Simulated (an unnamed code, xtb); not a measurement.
Two isomers of Al2F2HN

We compare I, `[F][Al]([F])[NH][Al]`, a singlet, with II, `[F][Al]1[NH][Al]1[F]`, a singlet. Both are isolated molecules in the gas phase, relaxed with PBE0-D3(BJ)/def2-SVP; the shapes shown needn't be the lowest conformers.

I (Å):

```xyz
6

Al   -1.6134   -0.4186   -0.2265
Al   -3.2335   -3.1440   -0.9661
F    -1.5170   -0.8039    1.3812
F    -0.9338    1.0060   -0.7243
N    -2.4324   -1.5427   -1.3210
H    -2.4464   -1.2303   -2.2959
```

II (Å):

```
atom    x (Å)    y (Å)    z (Å)
  Al  -1.5251  -0.8112   0.4946
  Al  -2.6377  -2.1211  -1.1013
   F  -0.7468   0.0364   1.6901
   F  -3.4307  -3.1235  -2.1594
   N  -1.9792  -0.4445  -1.2132
   H  -1.9031   0.3148  -1.8896
```

Problem. Estimate E(II) − E(I) at the level CCSD(T)/def2-SVP + ΔMP2/def2-TZVPP.

Solution. Calculated at CCSD(T)/def2-SVP + ΔMP2/def2-TZVPP: E(II) − E(I) = +80.5 kJ/mol, so structure I lies lower.

The same difference at several levels:

```tsv
level	geometry	E(II) − E(I) (kJ/mol)	departure from the last row (kJ/mol)	job, with rough time for the two
PBE0-D3(BJ)/def2-SVP	PBE0-D3(BJ)/def2-SVP	+65.4	−15.2	optimisation, 95 s
HF/def2-SVP	PBE0-D3(BJ)/def2-SVP	+119.2	+38.6	part of the CCSD(T) run
MP2/def2-SVP	PBE0-D3(BJ)/def2-SVP	+80.5	0.0	part of the CCSD(T) run
CCSD(T)/def2-SVP	PBE0-D3(BJ)/def2-SVP	+90.0	+9.4	single point
CCSD(T)/def2-SVP + ΔMP2/def2-TZVPP	PBE0-D3(BJ)/def2-SVP	+80.5		single point, 37 s
```

As drawn, II has 1 Al–Al more. Structure I has no ring, II a 3-membered ring.

None of the levels shown reverses the order. The largest departure from CCSD(T)/def2-SVP + ΔMP2/def2-TZVPP is that of HF/def2-SVP, 38.6 kJ/mol. Levels run at GFN2-xTB geometries aren't shown. The last row adds to CCSD(T) the change of the MP2 difference between the two basis sets, here −9.4 kJ/mol.

With harmonic frequencies from PBE0-D3(BJ)/def2-SVP (ideal gas, rigid rotor, one conformer each, 298.15 K, 1 atm): on the last row, ΔE + ΔZPE = +82.0, ΔH = +81.5, ΔG = +86.1 kJ/mol.

The correlated steps freeze 13 core orbitals. Programs: unnamed code; the last row on 1 thread of Arm Neoverse N1 on a shared host.

Timing: 14 timed runs behind this (inputs of 6 atoms), on one thread of Arm Neoverse N1. The machines were shared, so the times are rough. The unnamed code was a development build.
